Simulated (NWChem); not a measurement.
|  | SMILES | formula | geometry optimised at |
|---|---|---|---|
| A | [SH][InH2] | InH3S | PBE0/def2-SVP |
| B | [F][Al]([I])[F] | AlIF2 | PBE0/def2-SVP |
| C | [AlH2][SH] | AlH3S | PBE0/def2-SVP |
| D | [F][Al]([F])[Cl] | AlClF2 | PBE0/def2-SVP |

Task: Rank by vertical ionisation energy (ΔSCF), lowest first, as NWChem gives it at B3LYP/def2-SVP; def2 core potentials past Kr.

Result: A (9.59 eV), C (10.24 eV), B (10.81 eV), D (12.56 eV)
